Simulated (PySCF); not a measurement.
Isomers of C6H7FO2.

All values: PBE0/pcSseg-1 (PySCF) at GFN2-xTB geometries, gas phase, one conformer each.

(1) Rank by the highest Hirshfeld charge on any atom, lowest value first.
A. `[F:1][CH2:2][O:3][C:4]1=[CH:5][CH2:6][CH:7]=[CH:8][O:9]1` with F1–C2–O3–C4 180°, C2–O3–C4–C5 180°
B. `[CH3:1][O:2][C:3]1=[CH:4][C@@H:5]([F:6])[CH:7]=[CH:8][O:9]1` with C1–O2–C3–C4 176°
C. `[CH2:1]=[CH:2]/[CH:3]=[C:4](/[O:5][CH3:6])[C:7](=[O:8])[F:9]` with C1–C2–C3–C4 177°, C3–C4–O5–C6 -2°, C3–C4–C7–O8 178°
D. `[CH3:1][O:2]/[CH:3]=[C:4](\[CH3:5])[C:6]([F:7])=[C:8]=[O:9]` with C1–O2–C3–C4 -178°, C3–C4–C6–F7 1°

(2) Rank by LUMO energy, lowest first.
A. `[CH2:1]=[CH:2]/[CH:3]=[C:4](/[O:5][CH3:6])[C:7](=[O:8])[F:9]` with C1–C2–C3–C4 177°, C3–C4–O5–C6 -2°, C3–C4–C7–O8 178°
B. `[F:1][CH2:2][O:3][C:4]1=[CH:5][CH2:6][CH:7]=[CH:8][O:9]1` with F1–C2–O3–C4 180°, C2–O3–C4–C5 180°
C. `[CH3:1][C@@H:2]1[C:3](=[O:4])[CH2:5][C:6](=[O:7])[C@H:8]1[F:9]` with C1–C2–C3–O4 67°, C2–C3–C5–C6 11°, C3–C5–C6–O7 150°, C5–C6–C8–F9 -84°

(3) Rank by the lowest IAO charge on any atom, lowest value first.
A. `[CH3:1][O:2][C:3]1=[CH:4][C@@H:5]([F:6])[CH:7]=[CH:8][O:9]1` with C1–O2–C3–C4 176°
B. `[CH3:1][O:2]/[CH:3]=[C:4](\[CH3:5])[C:6]([F:7])=[C:8]=[O:9]` with C1–O2–C3–C4 -178°, C3–C4–C6–F7 1°
C. `[CH3:1][C:2](=[O:3])[O:4][C@@H:5]1[C@H:6]2[C@@H:7]([F:8])[C@@H:9]12` with C1–C2–O4–C5 -179°, C2–O4–C5–C6 -143°
D. `[CH3:1][C@@H:2]1[C:3](=[O:4])[CH2:5][C:6](=[O:7])[C@H:8]1[F:9]` with C1–C2–C3–O4 67°, C2–C3–C5–C6 11°, C3–C5–C6–O7 150°, C5–C6–C8–F9 -84°
E. `[F:1][CH2:2][O:3][C:4]1=[CH:5][CH2:6][CH:7]=[CH:8][O:9]1` with F1–C2–O3–C4 180°, C2–O3–C4–C5 180°

## Answers

(1) A (+0.133 e), B (+0.147 e), D (+0.179 e), C (+0.220 e).

(2) A (-2.12 eV), C (-1.72 eV), B (0.09 eV).

(3) C (-0.476 e), B (-0.433 e), D (-0.416 e), A (-0.359 e), E (-0.333 e).

All values together:

```
                               SMILES  μ (D)  HOMO (eV)  LUMO (eV)  lowest IAO charge (e)  highest IAO charge (e)  lowest Hirshfeld charge (e)  highest Hirshfeld charge (e)
                 COC1=C[C@@H](F)C=CO1   3.36      -6.61       0.04             -0.359 (F)              +0.387 (C)                   -0.160 (F)                    +0.147 (C)
                   C=C/C=C(/OC)C(=O)F   4.59      -6.82      -2.12             -0.361 (O)              +0.591 (C)                   -0.219 (O)                    +0.220 (C)
CC(=O)O[C@@H]1[C@H]2[C@@H](F)[C@@H]12   4.08      -7.99       0.14             -0.476 (C)              +0.533 (C)                   -0.255 (O)                    +0.222 (C)
           C[C@@H]1C(=O)CC(=O)[C@H]1F   1.50      -7.51      -1.72             -0.416 (C)              +0.393 (C)                   -0.224 (O)                    +0.174 (C)
                        FCOC1=CCC=CO1   2.92      -6.10       0.09             -0.333 (O)              +0.362 (C)                   -0.118 (O)                    +0.133 (C)
                   CO/C=C(\C)C(F)=C=O   2.50      -5.68      -2.01             -0.433 (C)              +0.382 (C)                   -0.135 (O)                    +0.179 (C)
                   C=C/C(=C/C(=O)F)OC   3.91      -7.37      -2.14             -0.419 (O)              +0.586 (C)                   -0.228 (O)                    +0.211 (C)
```

Conformers: `[CH3:1][O:2][C:3]1=[CH:4][C@@H:5]([F:6])[CH:7]=[CH:8][O:9]1` with C1–O2–C3–C4 176°; `[CH2:1]=[CH:2]/[CH:3]=[C:4](/[O:5][CH3:6])[C:7](=[O:8])[F:9]` with C1–C2–C3–C4 177°, C3–C4–O5–C6 -2°, C3–C4–C7–O8 178°; `[CH3:1][C:2](=[O:3])[O:4][C@@H:5]1[C@H:6]2[C@@H:7]([F:8])[C@@H:9]12` with C1–C2–O4–C5 -179°, C2–O4–C5–C6 -143°; `[CH3:1][C@@H:2]1[C:3](=[O:4])[CH2:5][C:6](=[O:7])[C@H:8]1[F:9]` with C1–C2–C3–O4 67°, C2–C3–C5–C6 11°, C3–C5–C6–O7 150°, C5–C6–C8–F9 -84°; `[F:1][CH2:2][O:3][C:4]1=[CH:5][CH2:6][CH:7]=[CH:8][O:9]1` with F1–C2–O3–C4 180°, C2–O3–C4–C5 180°; `[CH3:1][O:2]/[CH:3]=[C:4](\[CH3:5])[C:6]([F:7])=[C:8]=[O:9]` with C1–O2–C3–C4 -178°, C3–C4–C6–F7 1°; `[CH2:1]=[CH:2]/[C:3](=[CH:4]/[C:5](=[O:6])[F:7])[O:8][CH3:9]` with C1–C2–C3–C4 176°, C3–C4–C5–O6 -19°, C2–C3–O8–C9 166°.

Run times: 7 timed runs behind this (PBE0/pcSseg-1 NMR shielding; inputs of 16 atoms) took 21 to 33 s of wall time each (median 29 s), on one thread of Arm Neoverse V1 or Arm Neoverse V2 (where recorded). Some hosts were shared with other jobs.
